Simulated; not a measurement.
Total energies of trans-Cu(NH3)2(malonaldehydate)2 (C6H12CuN2O4) from the program at PBE-D4/def2-TZVP, gas phase (1 Eh = 27.2114 eV = 2625.5 kJ/mol). The reference geometry is relaxed at PBE-D4/def2-SVP.

```xyz
25

Cu   -0.0004    0.0007    0.0007
N    -2.3006   -0.0761   -0.2856
H    -2.6927    0.6826   -0.8588
H    -2.7818   -0.0388    0.6223
H    -2.5771   -0.9585   -0.7351
N     2.3003    0.0745    0.2839
H     2.6906   -0.6790    0.8652
H     2.5825    0.9611    0.7215
H     2.7786    0.0236   -0.6249
O     0.1280   -1.9957   -0.3975
C     0.2317   -2.8673    0.5138
C     0.1823   -2.6836    1.9137
C    -0.0639   -1.4422    2.5415
O    -0.2225   -0.3075    2.0044
H     0.3743   -3.9245    0.1667
H     0.2895   -3.5717    2.5535
H    -0.1347   -1.4686    3.6608
O    -0.1287    1.9967    0.3987
C    -0.2321    2.8684   -0.5124
C    -0.1822    2.6849   -1.9122
C     0.0639    1.4436   -2.5401
O     0.2227    0.3088   -2.0031
H    -0.3741    3.9252   -0.1656
H    -0.2892    3.5731   -2.5519
H     0.1355    1.4701   -3.6594
```

```
                 state                    geometry  energy (Eh)
      charge 0 doublet                   reference  -2286.15129
      charge 1 triplet                   reference  -2285.89990
      charge 1 triplet  relaxed at PBE-D4/def2-SVP  -2285.91349
     charge -1 singlet                   reference  -2286.17521
     charge -1 singlet  relaxed at PBE-D4/def2-SVP  -2286.22606
free Cu atom (doublet)                           –  -1640.24447
 free N atom (quartet)                           –    -54.53214
 free H atom (doublet)                           –     -0.49962
 free O atom (triplet)                           –    -75.00967
 free C atom (triplet)                           –    -37.79597
```

Single mean-field runs in def2-TZVP are fitted with def2-universal-jkfit.

(1) Work out the vertical ionisation energy to the triplet.

(2) Work out the vertical electron affinity, to the singlet.

(3) Give the fundamental gap IE − EA, the Mulliken electronegativity (IE + EA)/2 and the hardness (IE − EA)/2.

(4) How much does the charge 1 triplet relax, and what is the adiabatic ionisation energy?

(5) How much does the charge -1 singlet relax, and what is the adiabatic electron affinity?

(6) What is the binding energy per atom against free atoms?

(1) E(charge 1 triplet) − E(charge 0 doublet) = -2285.89990 − (-2286.15129) = 0.25139 Eh = 6.84 eV. For comparison, −ε of the highest occupied level of the spin that leaves is 4.01 eV at this level, 2.83 eV less.

(2) E(charge 0 doublet) − E(charge -1 singlet) = -2286.15129 − (-2286.17521) = 0.02392 Eh = 0.65 eV. The basis lacks diffuse functions, which makes affinities too small.

(3) From the values in Eh: IE − EA = 0.25139 − 0.02392 = 0.22747 Eh = 6.19 eV; (IE + EA)/2 = 3.75 eV; (IE − EA)/2 = 3.09 eV.

(4) Relaxation: -2285.89990 − (-2285.91349) = 0.01359 Eh = 0.37 eV. Adiabatic ionisation energy: 0.23780 Eh = 6.47 eV, without zero-point energy. 

(5) Relaxation: -2286.17521 − (-2286.22606) = 0.05085 Eh = 1.38 eV. Adiabatic electron affinity: 0.07477 Eh = 2.03 eV, without zero-point energy. Bonds change on the way (4 lost, 0 formed), so the relaxed form is another species. 

(6) Atoms: 1 × (-1640.24447) + 2 × (-54.53214) + 12 × (-0.49962) + 4 × (-75.00967) + 6 × (-37.79597) = -2282.11869 Eh. Binding: -2282.11869 − (-2286.15129) = 4.03260 Eh = 109.73 eV, or 4.39 eV for each of 25 atoms (no zero-point energy, no counterpoise term).

At PBE-D4/def2-TZVP the gap within one spin of the charge 1 triplet nearly closes, so an electron or hole may be smeared out by delocalisation error. At PBE-D4/def2-TZVP the highest occupied level of the charge -1 singlet lies above zero (up to 2.24 eV). By energy differences its removal costs 0.65 eV (vertical, to the charge 0 doublet, at PBE-D4/def2-TZVP), and other spins of that charge weren't run; self-interaction error and the lack of diffuse functions both raise the level. This restricted singlet of an open-shell metal (gap down to 0.10 eV) wasn't tested against broken symmetry.

Run times: 5 timed runs behind this (PBE-D4/def2-TZVP single point; inputs of 25 atoms) took 2.4 to 6.5 s of wall time each (median 4 s), on one NVIDIA H100 GPU, with 2 threads of AMD EPYC 7R13. Launch command: `dft run in.yaml --threads 2 --pin off --events-out ev --progress --plain --max-ram 22528MiB --backend cuda --devices 0, --max-vram 18GiB`. The hosts and some GPUs were shared, and the program was a development build.
